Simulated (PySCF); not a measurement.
Species: C3H8GeSi.
Numbering: `[CH3:1][C:2]#[C:3][GeH2:4][SiH3:5]` (hydrogens: H6, H7, H8 on C1; H9, H10 on Ge4; H11, H12, H13 on Si5)

Classical normal-mode samples about a GFN2-xTB optimised structure (straight steps along the modes, very soft modes damped), each followed by PySCF 2.14.0, density-fitted response routines, TDDFT wB97X-D/def2-SVPD, vertical, gas phase, core orbitals frozen in the response.

Bond lengths (Å) and angles (°) of the samples:

```
sample  T (K)  GFN2-xTB energy above its optimum (eV)  C1–C2  C2≡C3  C3–Ge4  Ge4–Si5  C1–H6  C1–H7  C1–H8  Ge4–H9  Ge4–H10  Si5–H11  Si5–H12  Si5–H13  C1–C2–C3  C2–C3–Ge4  C3–Ge4–Si5
     1    300                                    0.51  1.495  1.197   1.998    2.314  1.121  1.062  1.067   1.535    1.596    1.437    1.433    1.453     176.8      158.8       117.0
     2    600                                    1.29  1.462  1.291   1.905    2.281  1.131  1.175  1.086   1.625    1.532    1.590    1.526    1.420     157.0      149.9       109.5
     3   1000                                    1.33  1.420  1.248   2.004    2.373  1.083  1.048  1.087   1.466    1.609    1.566    1.465    1.563     175.5      147.2        95.8
```

Q: How do the ground-state energy, the excitations and the dipole respond?

A: 
| sample | E0 above the lowest sample (eV) | S1 (eV) | f(S1) | strongest of the 5 singlets computed (eV) | its f | T1, Tamm–Dancoff (eV) | HOMO–LUMO gap (eV) | dipole (D) |
| --- | --- | --- | --- | --- | --- | --- | --- | --- |
| 1 | 0.00 | 5.91 | 0.008 | 6.15 | 0.012 | 5.02 | 10.26 | 1.55 |
| 2 | 0.48 | 4.70 | 0.005 | 6.23 | 0.111 | 3.85 | 9.73 | 1.14 |
| 3 | 0.45 | 5.17 | 0.005 | 6.47 | 0.036 | 4.21 | 9.86 | 2.55 |

S1, the lowest singlet of each sample whatever its character, runs from 4.70 to 5.91 eV. So few samples give neither a band width nor a mean shift. For 33 harmonic modes the classical mean potential energy is (3N − 6)kT/2 = 0.43 eV at 300 K; single samples scatter, and straight steps along bends and torsions also stretch bonds, which costs more than the harmonic energy.

Run times: 3 timed runs behind this (TDDFT wB97X-D/def2-SVPD; inputs of 13 atoms) needed 22 to 29 s of wall time each, on one thread of Arm Neoverse V2 (where recorded). Some hosts were shared with other jobs.
